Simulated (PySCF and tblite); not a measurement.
The numbers below are computed, except where a source is named.
System: CH7B2NO, numbered as in [BH2:1][NH:2][BH:3][O:4][CH3:5].

Motion: rotation about the B1–N2 bond (torsion H–B1–N2–B3 from 0° to 180°, rising). GFN2-xTB gives an electronic barrier of 17.6 kcal/mol.

(1) What does PBE0/pcSseg-1 + D3(BJ), IEF-PCM chloroform give on B3LYP-D3(BJ)/def2-SVP geometries?

(2) And the level of the geometries itself, B3LYP-D3(BJ)/def2-SVP?

Programs: tblite and PySCF.

Results:

(1) A barrier of 23.8 kcal/mol, 6.2 above the tight-binding barrier (from unrounded values) and, with GFN2-xTB thermal terms, ΔG‡(298 K) = 21.9 kcal/mol and k = 0.0011 s⁻¹ (2 equivalent paths).

(2) 23.7 kcal/mol.

Time and hardware: the calculation behind this (12 atoms in its input) took 2 min of wall time on one thread of Intel Xeon Platinum 8259CL, with a peak memory of 0.57 GiB. The host was shared with other jobs, which can slow a run.
